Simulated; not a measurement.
All-electron atom: Db- in [Rn] 5f14 6d4 7s2. All-electron calculation, scalar-relativistic Kohn-Sham, LDA (Slater exchange, Perdew-Wang correlation), spin-polarised, spherical densities, finite nucleus; open shells are filled with parallel spins first (spin-orbit coupling, left out, can overturn this in heavy ions); Fermi nuclear charge, rms radius 5.96 fm (estimated from 0.836 A^(1/3) + 0.57 fm); hard spherical wall at 20 bohr. Program: a radial shooting solver on a logarithmic mesh with Libxc functionals.

Normalised radial functions P(r) = r R(r), r in bohr:

r	5f down	6d up	7p down
0.0005664	0.0000	0.0000	0.0001
0.0007925	0.0000	0.0000	0.0001
0.001118	0.0000	0.0000	0.0002
0.001564	0.0000	0.0000	0.0003
0.002189	0.0000	0.0001	0.0006
0.003063	0.0000	0.0002	0.0010
0.004287	0.0000	0.0005	0.0016
0.006047	0.0001	0.0013	0.0025
0.008461	0.0002	0.0030	0.0039
0.01184	0.0006	0.0068	0.0056
0.01657	0.0021	0.0149	0.0075
0.02337	0.0066	0.0311	0.0085
0.0327	0.0194	0.0582	0.0072
0.04576	0.0529	0.0953	0.0019
0.06404	0.1298	0.1259	-0.0064
0.08961	0.2757	0.1111	-0.0116
0.1264	0.4858	0.0098	-0.0047
0.1769	0.6321	-0.1326	0.0110
0.2475	0.4942	-0.1618	0.0141
0.3464	-0.0545	0.0261	-0.0071
0.4886	-0.7835	0.2486	-0.0227
0.6837	-1.1514	0.1736	0.0002
0.9567	-1.0003	-0.1778	0.0335
1.339	-0.6043	-0.5056	0.0314
1.873	-0.2656	-0.6179	-0.0097
2.643	-0.0818	-0.5358	-0.0636
3.698	-0.0178	-0.3780	-0.1095
5.174	-0.0024	-0.2321	-0.1518
7.241	-0.0002	-0.1343	-0.2081
10.21	0.0000	-0.0820	-0.2962
14.29	0.0000	-0.0516	-0.3266
20	0.0000	0.0000	0.0000

5f down: eigenvalue -17.199 eV, 1 radial node at r = 0.337 bohr, <r> = 0.897 bohr, 90 % of the charge inside 1.40 bohr. 6d up: eigenvalue 1.764 eV, 3 radial nodes at r = 0.129, 0.335, 0.820 bohr, <r> = 3.20 bohr, 90 % of the charge inside 5.64 bohr. 7p down (empty): eigenvalue 2.042 eV, 5 radial nodes at r = 0.0497, 0.141, 0.316, 0.683, 1.76 bohr, <r> = 11.9 bohr, 90 % of the charge inside 16.1 bohr.

The calculation behind this needed 0.36 s of wall time on one thread (processor not recorded).
